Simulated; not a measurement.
Values are calculated unless marked as measured or tabulated.
As4+, configuration [Ar] 3d10 4s1. Code: a radial shooting solver on a logarithmic mesh with Libxc functionals. Model: scalar-relativistic Kohn-Sham, B86b exchange with PBE correlation, spin-polarised, spherical densities, finite nucleus; open shells are filled with parallel spins first; Fermi nuclear charge, rms radius 4.0968 fm.

Unscreened Slater integrals over Kohn-Sham orbitals (eV). They are taken over the spin-up orbitals.

| integral | value |
|---|---|
| F0(4s,4s) | 14.631 |
| F0(4s,3d) | 18.405 |
| G2(4s,3d) | 1.8818 |
| F0(4s,3p) | 18.579 |
| G1(4s,3p) | 1.3654 |
| F0(4s,3s) | 18.635 |
| G0(4s,3s) | 1.0020 |
| F0(3d,3d) | 37.464 |
| F2(3d,3d) | 17.686 |
| F4(3d,3d) | 11.073 |
| F0(3d,3p) | 38.479 |
| F2(3d,3p) | 18.369 |
| G1(3d,3p) | 22.419 |
| G3(3d,3p) | 13.782 |
| F0(3d,3s) | 38.995 |
| G2(3d,3s) | 17.079 |
| F0(3p,3p) | 39.885 |
| F2(3p,3p) | 19.964 |
| F0(3p,3s) | 40.407 |
| G1(3p,3s) | 26.725 |
| F0(3s,3s) | 40.986 |

Timing: the run behind this needed 0.16 s of wall time on one thread (processor not recorded).
